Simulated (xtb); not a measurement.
xtb input (GFN2-xTB):

```bash
xtb mol.xyz --gfn 2 --sp --chrg -1 --uhf 0
```
mol.xyz:
```
5

N      0.89819675    -0.79076357    -0.08377368
C     -0.28056431    -0.22367917     0.05090285
O     -0.63522249     0.98571426     0.03683495
H      1.57052150    -0.02489384    -0.21783311
H     -1.09273298    -0.98340020     0.20415215
```

Output:

```
-----------------------------------------------------------
     |                   =====================                   |
     |                           x T B                           |
     |                   =====================                   |
     |                         S. Grimme                         |
     |          Mulliken Center for Theoretical Chemistry        |
     |                    University of Bonn                     |
      -----------------------------------------------------------

   xtb is free software: you can redistribute it and/or modify it under
   the terms of the GNU Lesser General Public License as published by
   the Free Software Foundation, either version 3 of the License, or
   (at your option) any later version.

   xtb is distributed in the hope that it will be useful,
   but WITHOUT ANY WARRANTY; without even the implied warranty of
   MERCHANTABILITY or FITNESS FOR A PARTICULAR PURPOSE.  See the
   GNU Lesser General Public License for more details.

   Cite this work as:
   * C. Bannwarth, E. Caldeweyher, S. Ehlert, A. Hansen, P. Pracht,
     J. Seibert, S. Spicher, S. Grimme, WIREs Comput. Mol. Sci., 2020, 11,
     e01493. DOI: 10.1002/wcms.1493

   for GFN2-xTB:
   * C. Bannwarth, S. Ehlert and S. Grimme., J. Chem. Theory Comput., 2019,
     15, 1652-1671. DOI: 10.1021/acs.jctc.8b01176
   for GFN1-xTB:
   * S. Grimme, C. Bannwarth, P. Shushkov, J. Chem. Theory Comput., 2017,
     13, 1989-2009. DOI: 10.1021/acs.jctc.7b00118
   for GFN0-xTB:
   * P. Pracht, E. Caldeweyher, S. Ehlert, S. Grimme, ChemRxiv, 2019, preprint.
     DOI: 10.26434/chemrxiv.8326202.v1
   for GFN-FF:
   * S. Spicher and S. Grimme, Angew. Chem. Int. Ed., 2020, 59, 15665-15673.
     DOI: 10.1002/anie.202004239

   for ALPB and GBSA implicit solvation:
   * S. Ehlert, M. Stahn, S. Spicher, S. Grimme, J. Chem. Theory Comput.,
     2021, 17, 4250-4261. DOI: 10.1021/acs.jctc.1c00471

   for ddCOSMO and CPCM-X implicit solvation:
   * M. Stahn, S. Ehlert, S. Grimme, J. Phys. Chem. A,
     2023, XX, XXXX-XXXX. DOI: 10.1021/acs.jpca.3c04382

   for DFT-D4:
   * E. Caldeweyher, C. Bannwarth and S. Grimme, J. Chem. Phys., 2017,
     147, 034112. DOI: 10.1063/1.4993215
   * E. Caldeweyher, S. Ehlert, A. Hansen, H. Neugebauer, S. Spicher,
     C. Bannwarth and S. Grimme, J. Chem. Phys., 2019, 150, 154122.
     DOI: 10.1063/1.5090222
   * E. Caldeweyher, J.-M. Mewes, S. Ehlert and S. Grimme, Phys. Chem. Chem. Phys.
     2020, 22, 8499-8512. DOI: 10.1039/D0CP00502A

   for sTDA-xTB:
   * S. Grimme and C. Bannwarth, J. Chem. Phys., 2016, 145, 054103.
     DOI: 10.1063/1.4959605

   in the mass-spec context:
   * V. Asgeirsson, C. Bauer and S. Grimme, Chem. Sci., 2017, 8, 4879.
[...]
         7        2.0000           -0.1556605              -4.2357
         8        2.0000           -0.1373777              -3.7382
         9        2.0000           -0.1355330              -3.6880 (HOMO)
        10                          0.0506657               1.3787 (LUMO)
        11                          0.3329759               9.0607
        12                          0.4104995              11.1703
        13                          0.5447200              14.8226
        14                          0.7978299              21.7101
      -------------------------------------------------------------
                  HL-Gap            0.1861987 Eh            5.0667 eV
             Fermi-level           -0.0424337 Eh           -1.1547 eV

 SCC (total)                   0 d,  0 h,  0 min,  0.002 sec
 SCC setup                      ...        0 min,  0.000 sec (  4.120%)
 Dispersion                     ...        0 min,  0.000 sec (  2.164%)
 classical contributions        ...        0 min,  0.000 sec (  0.943%)
 integral evaluation            ...        0 min,  0.000 sec ( 11.247%)
 iterations                     ...        0 min,  0.001 sec ( 59.743%)
 molecular gradient             ...        0 min,  0.000 sec ( 15.174%)
 printout                       ...        0 min,  0.000 sec (  6.237%)

         :::::::::::::::::::::::::::::::::::::::::::::::::::::
         ::                     SUMMARY                     ::
         :::::::::::::::::::::::::::::::::::::::::::::::::::::
         :: total energy             -10.326957275302 Eh    ::
         :: gradient norm              0.031999229356 Eh/a0 ::
         :: HOMO-LUMO gap              5.066723833083 eV    ::
         ::.................................................::
         :: SCC energy               -10.411018901180 Eh    ::
         :: -> isotropic ES            0.197899626685 Eh    ::
         :: -> anisotropic ES          0.000198797160 Eh    ::
         :: -> anisotropic XC          0.003327329692 Eh    ::
         :: -> dispersion             -0.001949287123 Eh    ::
         :: repulsion energy           0.084061625878 Eh    ::
         :: add. restraining           0.000000000000 Eh    ::
         :: total charge              -1.000000000000 e     ::
         :::::::::::::::::::::::::::::::::::::::::::::::::::::

           -------------------------------------------------
          |                Property Printout                |
           -------------------------------------------------

    * Orbital Energies and Occupations

         #    Occupation            Energy/Eh            Energy/eV
      -------------------------------------------------------------
         1        2.0000           -0.4283702             -11.6565
         2        2.0000           -0.3751721             -10.2090
         3        2.0000           -0.3297578              -8.9732
         4        2.0000           -0.2723887              -7.4121
         5        2.0000           -0.2537621              -6.9052
         6        2.0000           -0.2504318              -6.8146
         7        2.0000           -0.1556605              -4.2357
         8        2.0000           -0.1373777              -3.7382
         9        2.0000           -0.1355330              -3.6880 (HOMO)
        10                          0.0506657               1.3787 (LUMO)
        11                          0.3329759               9.0607
        12                          0.4104995              11.1703
        13                          0.5447200              14.8226
        14                          0.7978299              21.7101
      -------------------------------------------------------------
Note: The following floating-point exceptions are signalling: IEEE_DENORMAL
normal termination of xtb
                  HL-Gap            0.1861987 Eh            5.0667 eV
             Fermi-level           -0.0424337 Eh           -1.1547 eV

     #   Z          covCN         q      C6AA      α(0)
     1   7 N        1.770    -0.547    35.878     8.869
     2   6 C        2.685     0.263    22.560     7.773
     3   8 O        0.856    -0.645    27.241     6.998
     4   1 H        0.859     0.058     2.233     2.341
     5   1 H        0.919    -0.130     6.735     4.059

 Mol. C6AA /au·bohr⁶  :        399.583796
 Mol. C8AA /au·bohr⁸  :       8296.497971
 Mol. α(0) /au        :         30.039515

Wiberg/Mayer (AO) data.
largest (>0.10) Wiberg bond orders for each atom

 ---------------------------------------------------------------------------
     #   Z sym  total        # sym  WBO       # sym  WBO       # sym  WBO
 ---------------------------------------------------------------------------
     1   7 N    2.807 --     2 C    1.569     4 H    0.972     3 O    0.258
     2   6 C    3.961 --     1 N    1.569     3 O    1.477     5 H    0.912
     3   8 O    1.781 --     2 C    1.477     1 N    0.258
     4   1 H    0.997 --     1 N    0.972
     5   1 H    0.983 --     2 C    0.912
 ---------------------------------------------------------------------------

Topologies differ in total number of bonds
Writing topology from bond orders to xtbtopo.mol

molecular dipole:
                 x           y           z       tot (Debye)
 q only:        0.147      -0.256      -0.007
   full:        0.057      -0.088      -0.003       0.267
molecular quadrupole (traceless):
                xx          xy          yy          xz          yz          zz
 q only:       -0.529       3.573      -2.612       0.329      -0.194       3.141
  q+dip:        0.445       5.740      -4.098       0.146      -0.394       3.653
   full:        0.185       5.832      -4.376       0.255      -0.363       4.192

           -------------------------------------------------
          | TOTAL ENERGY              -10.326957275302 Eh   |
          | GRADIENT NORM               0.031999229356 Eh/α |
          | HOMO-LUMO GAP               5.066723833083 eV   |
           -------------------------------------------------

------------------------------------------------------------------------
------------------------------------------------------------------------
 total:
 SCF:
```
